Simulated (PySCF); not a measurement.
Ionisation energy along the 4-electron series

Calculated with PySCF 2.14 and a two-component X2C-1e Hamiltonian (Gaussian nucleus, no Breit or QED terms), each ion in its own even-tempered basis scaled to its charge; GMP2 freezes nothing and drops the highest virtual spinors. Values in eV. NIST values: (m) measured, (s) semi-empirical, (t) theoretical.

```tsv
ion	configuration	GMP2 (spin-free)	GHF (screened spin-orbit)	GMP2 (screened spin-orbit)	NIST
Rn⁸²⁺	[He] 2s2	27537.6	27533.6	27540.3	27490 ± 170 (t)
Fr⁸³⁺	[He] 2s2	28312.6	28308.7	28315.4	28260 ± 190 (t)
Ra⁸⁴⁺	[He] 2s2	29103.8	29099.9	29106.6	29050 ± 200 (t)
```

Between Z = 86 and Z = 88 the GMP2 (screened spin-orbit) value grows as Z to the power 2.41.
